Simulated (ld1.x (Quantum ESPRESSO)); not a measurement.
**LDA (PZ) ultrasoft dataset for lanthanum (La), scalar-relativistic all-electron reference.**

- Element: lanthanum
- Generator: ld1.x (Quantum ESPRESSO) 7.5
- Type: ultrasoft
- Functional: LDA (PZ)
- Relativity: scalar-relativistic
- Frozen core: [Xe]
- Valence charge: 3
- Reference configuration: 4f0 5d1 6s0 6p0 (charge +2)
- Partial waves: 6s (bound, empty): rcut 3.05, rcutus 3.25 bohr; 6s channel at -0.25 Ry: rcut 3.05, rcutus 3.25 bohr; 6p (bound, empty): rcut 3.05, rcutus 3.65 bohr; 6p channel at -0.3 Ry: rcut 3.05, rcutus 3.65 bohr; 5d (bound): rcut 2.75, rcutus 2.90 bohr; 5d channel at -0.45 Ry: rcut 2.75, rcutus 2.90 bohr; 4f (bound, empty): rcut 1.50, rcutus 1.60 bohr; 4f channel at -0.9 Ry: rcut 1.50, rcutus 1.60 bohr
- Local potential: all-electron potential smoothed inside 1.75 bohr (lloc = -1)
- Core correction: Bessel-smoothed model core inside 0.80 bohr
- Augmentation charge: built from norm-conserving waves at rcut, not smoothed further

Results:

```json
{
  "Ghost test": "ghost state, extra bound levels that the all-electron valence spectrum of the same l lacks: p at -32.6 eV (s not tested); a true bound ghost makes a file unfit for plane-wave use (spherical-Bessel basis up to 400 Ry, 20 bohr box)",
  "Configuration tests": "test run stopped at test 1 of 9 (negative rho)",
  "Lowest eigenvalue of the overlap operator": "-0.08 (s channel); it is negative, so in a basis up to 400 Ry S is not positive definite and the file is unfit for use"
}
```

Note: ghost state, extra bound levels that the all-electron valence spectrum of the same l lacks: p at -32.6 eV (s not tested). A true bound ghost makes a file unfit for plane-wave use. Its overlap operator is not positive definite in a basis up to 400 Ry (lowest eigenvalue s -0.08), so the file is unfit for use: the generalised eigenproblem breaks down once the basis is large enough, and its test numbers describe a broken file.

Generation and tests took about 1.6 s on one core of a shared server CPU.
